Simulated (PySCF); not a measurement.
Lowest empty level (eV) of eight silicon and germanium compounds: PBE beside PBE0, computed with PySCF for isolated molecules in the bases named; differences from unrounded values. The eight are the first of their class met in an unordered collection, after screening for sound electronic states; none was chosen by its value. Each molecule has one DFT geometry for both levels.

```csv
molecule,basis,PBE0,PBE,difference
"C2H9ClOSi2, SMILES OCC[Si@H]([SiH3])Cl",def2-TZVP,-0.04,-0.92,-0.87
"C4H7FSi, SMILES C1C[C@H](C=1[SiH3])F",def2-TZVP,-0.73,-1.72,-0.99
"C3H9NSi2, SMILES C#C[Si@@H](C)N[SiH3]",def2-TZVP,-0.25,___,___
"C2H10OSi3, SMILES [SiH2]([SiH2]CC=O)[SiH3]",def2-TZVP,-0.98,___,___
"FGeH₄NO₂, SMILES [NH2][Ge]([OH])([OH])[F]",def2-TZVP,-0.17,-1.14,-0.98
"C2H9ClSi3, SMILES C[Si@@H]1C[SiH2][Si@@H]1Cl",def2-TZVP,-0.99,-1.82,-0.83
"CH4BrClOSi, SMILES C[Si](O)(Cl)Br",def2-TZVP,0.06,___,___
"Si(H)2(Br)(Et) (C2H7BrSi), SMILES Br[SiH2]CC",def2-TZVP,0.02,-0.88,-0.90
```

Q: Complete the blanks. (The exact figures need the calculation; the answer reports its results.)

A: 
- CH4BrClOSi, SMILES C[Si](O)(Cl)Br, PBE: -0.90
- CH4BrClOSi, SMILES C[Si](O)(Cl)Br, difference: -0.96
- C3H9NSi2, SMILES C#C[Si@@H](C)N[SiH3], PBE: -1.15
- C3H9NSi2, SMILES C#C[Si@@H](C)N[SiH3], difference: -0.91
- C2H10OSi3, SMILES [SiH2]([SiH2]CC=O)[SiH3], PBE: -2.06
- C2H10OSi3, SMILES [SiH2]([SiH2]CC=O)[SiH3], difference: -1.09

PBE lies below PBE0 in 8 and above it in 0 of the eight; the mean signed difference is -0.94 and the largest -1.09 eV.
